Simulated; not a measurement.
The numbers below are computed, except where a source is named.
All-electron atom: Gd3+ in [Kr] 4d10 4f7.25 5s1.75 5p6 (fractional occupations, a model configuration).

Level of theory: scalar-relativistic Kohn-Sham, exchange-only LDA, spin-unpolarised, spherical densities, point nucleus (a radial shooting solver on a logarithmic mesh with Libxc functionals).

Energy parts (eV):
| part | energy |
|---|---|
| total | -306277.86 |
| kinetic | 328964.94 |
| electron-nucleus | -746166.61 |
| Hartree | 117291.83 |
| exchange | -6368.02 |

Orbitals (lengths in bohr, moments of r in powers of bohr; <r^-3> diverges for s and p1/2):
orbital	occ.	eigenvalue (eV)	<r>	<r^-3>	<r^4>
1s	2	-50079.19	0.02192	-	1.143e-06
2s	2	-8288.244	0.09334	-	0.0001819
2p	6	-7381.182	0.08239	11420	0.0001358
3s	2	-1853.917	0.2447	-	0.007055
3p	6	-1572.935	0.2432	2394	0.007390
3d	10	-1201.232	0.2213	323.1	0.005893
4s	2	-390.7312	0.5534	-	0.1740
4p	6	-298.1195	0.5860	536.0	0.2285
4d	10	-170.0055	0.6373	60.36	0.3623
4f	7.25	-31.5491	0.8620	8.055	2.451
5s	1.75	-73.0796	1.326	-	5.736
5p	6	-50.3533	1.536	75.89	10.78
5d	0	-23.5326	2.185	4.604	48.98
5f	0	-8.5990	4.962	0.2021	1230
6s	0	-21.6345	3.124	-	167.8
6p	0	-16.3225	3.725	13.59	343.3

The highest occupied level is 4f at -31.549 eV. The density falls to 0.001 e/bohr^3 at r = 3.27 bohr.

Cost: the calculation behind this took 0.26 s of wall time on one thread (processor not recorded).
